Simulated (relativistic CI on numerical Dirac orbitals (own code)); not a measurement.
Md⁴⁺ (5f11) in a crystal field

Calculated by Dirac-Coulomb-Breit CI, separate exchange-only KLI orbitals for each configuration, model QED, one configuration in a parametric crystal field, unscaled Slater integrals (own radial code). With so little scaling, terms lie 10 to 35 % too far apart, which can change the order of excited levels.

Field parameters in Wybourne normalisation; cubic f-shell fields have B⁴₄ = √(5/14) B⁴₀ and B⁶₄ = −√(7/2) B⁶₀. The field is a parameter set, without covalency.

S is read from ⟨S²⟩ = S(S + 1).

Powder χT (cm³ K mol⁻¹) by Van Vleck's formula, with temperature-independent terms:

```
                                                                           Field   2 K   5 K  10 K  20 K  50 K  100 K  200 K  300 K
D3d, B20 = -1710, B40 = -470, B43 = 3970, B60 = 530, B63 = 2270, B66 = 1460 cm⁻¹  6.82  7.07  7.47  8.04  8.52   8.86   9.49   9.93
                      D3h, B20 = 1560, B40 = -1380, B60 = -1800, B66 = -180 cm⁻¹  5.05  5.28  5.66   6.4  8.23   9.76   10.7   10.9
                                                 Oh, B40 = 6520, B60 = 1470 cm⁻¹  4.38   4.5  4.71  5.12  6.34   7.91   9.45   10.1
                                                Oh, B40 = -5950, B60 = 1980 cm⁻¹  4.39  4.51  4.72  5.13  6.38    8.2   9.59     10
                                                 Oh, B40 = 2750, B60 = 1190 cm⁻¹  4.36  4.46  4.63  4.96  5.97   7.48    9.3   10.1
                                                  Oh, B40 = 9750, B60 = 940 cm⁻¹  7.67   7.7  7.76  7.88  8.25   8.85   9.77   10.2
```

(1) For D3d, B20 = -1710, B40 = -470, B43 = 3970, B60 = 530, B63 = 2270, B66 = 1460 cm⁻¹: what effective moment follows at 300 K?

Results:

(1) μ_eff = √(8χT) = 8.91 μB. The LS value g√(J(J + 1)) of the free ion's ⁴I°15/2 level is 9.58 μB.
